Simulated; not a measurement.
Computed order of ionisation of radon. At each step one electron was removed from each of the four highest sub-shells of the ion before, moves of one valence electron (up to charge 6) and the configuration listed by NIST were tried, and the lowest configuration was kept. Level of theory: scalar-relativistic Kohn-Sham, BLYP, spin-polarised, spherical densities, finite nucleus; Fermi nuclear charge, rms radius of each element as measured or else 0.836 A^(1/3) + 0.57 fm (a radial shooting solver on a logarithmic mesh with Libxc functionals). Open shells are filled with parallel spins first.

species  lowest configuration found  NIST configuration  margin to the next tried (eV)  IE (eV)  NIST IE (eV)       kind
Rn                             [Rn]                same                              -   11.434        10.749       exp.
Rn+                        [Hg] 6p5                same                         14.943   19.718          19.0     theory
Rn2+                       [Hg] 6p4                same                         15.688   28.621            29  semi-emp.
Rn3+                       [Hg] 6p3                same                         16.477   40.293            37     theory
Rn4+                       [Hg] 6p2                same                         15.055   50.537            53     theory
Rn5+                       [Hg] 6p1                same                         16.380   61.078            64     theory
Rn6+                           [Hg]                same                         17.900   91.506            88     theory
Rn7+             [Xe] 4f14 5d10 6s1                same                         33.124   105.61           102     theory
Rn8+                 [Xe] 4f14 5d10                same                         34.429   156.37           154     theory
Rn9+                  [Xe] 4f14 5d9                same                         84.442   176.85           174     theory
Rn10+                 [Xe] 4f14 5d8                same                         85.725   197.82           195     theory
Rn11+                 [Xe] 4f14 5d7                same                         87.027   219.23           218     theory
Rn12+                 [Xe] 4f14 5d6                same                         88.337   241.09           240     theory
Rn13+                 [Xe] 4f14 5d5                same                         89.630   269.44           264     theory

Reference values: NIST Atomic Spectra Database (exp. = measured, semi-emp. = semi-empirical, theory = theoretical value adopted there). Open shells are spherical and high-spin; term and fine-structure splittings are not resolved. Spin-orbit splitting is averaged out at the scalar-relativistic level.

Beside tabulated values, note that scalar-relativistic runs lack spin-orbit coupling.

Cost: 15 timed runs behind this took 0.28 to 3.8 s of wall time each (median 0.32 s), on one thread (processor not recorded).
